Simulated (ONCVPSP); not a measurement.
**Pseudopotential generation for Cm (Z = 96): ONCV, Wu-Cohen, scalar-relativistic.**

```
Element                 : curium (Cm)
Generator               : ONCVPSP 4.0.1
Type                    : optimised norm-conserving Vanderbilt (ONCV)
Functional              : Wu-Cohen
Relativity              : scalar-relativistic
Frozen core             : [Xe] 4f14 5d10
Valence charge          : 18
Reference configuration : 5f7 6s2 6p6 6d1 7s2
Partial waves           : 6s+7s: rc 1.85 bohr, ncon 4, nbas 9, qcut 6 1/bohr, 2 projectors; 6p: rc 2.25 bohr, ncon 4, nbas 8, qcut 7.4 1/bohr, 2 projectors, debl 1.1 Ha; 6d: rc 3.10 bohr, ncon 4, nbas 9, qcut 5.2 1/bohr, 2 projectors, debl 2.4 Ha; 5f: rc 1.25 bohr, ncon 4, nbas 8, qcut 13.8 1/bohr, 2 projectors, debl 1 Ha
Local potential         : polynomial inside 0.90 bohr (lpopt 5, dvloc0 6 Ha)
Core correction         : Teter function fitted to the true core (icmod 2), fcfact 0.25
```

All-electron outer shells of the reference configuration (Wu-Cohen, scalar-relativistic, ld1.x):

```json
{"shell": "5d", "level (eV)": "-120.99", "outermost node (bohr)": "0.40", "outermost maximum (bohr)": "0.73"}
{"shell": "6s", "level (eV)": "-56.06", "outermost node (bohr)": "0.72", "outermost maximum (bohr)": "1.23"}
{"shell": "6p", "level (eV)": "-25.94", "outermost node (bohr)": "0.82", "outermost maximum (bohr)": "1.49"}
{"shell": "5f", "level (eV)": "-6.77", "outermost node (bohr)": "0.40", "outermost maximum (bohr)": "0.91"}
{"shell": "7s", "level (eV)": "-4.56", "outermost node (bohr)": "1.60", "outermost maximum (bohr)": "3.23"}
{"shell": "6d", "level (eV)": "-2.03", "outermost node (bohr)": "0.98", "outermost maximum (bohr)": "2.25"}
```

Problem. Estimate the cutoffs (Ha) at which the residual kinetic energy of the hardest occupied pseudo-wave falls to 1 and 0.1 mHa per electron.

Solution. 69 Ha and 79 Ha.

Problem. Does the potential have ghost states?

Solution. Ghosts flagged at negative energy: s at -463.5 eV, p at -159.2 eV; GHOST(+) flagged for d at 33.8 eV. A true bound ghost makes a file unfit for plane-wave use.

Problem. Which valence shell sets the plane-wave cutoff?

Solution. 5f: 69 Ha for 1 mHa per electron, against 15 Ha for 6p.

Its largest configuration-test error is -12 meV (5f7 6s2 6p6 6d1 7s0). 1 of 4 tests not solved or not reliable.

Run time: the ONCVPSP run behind this took 5.2 s of wall time on one thread (processor not recorded).
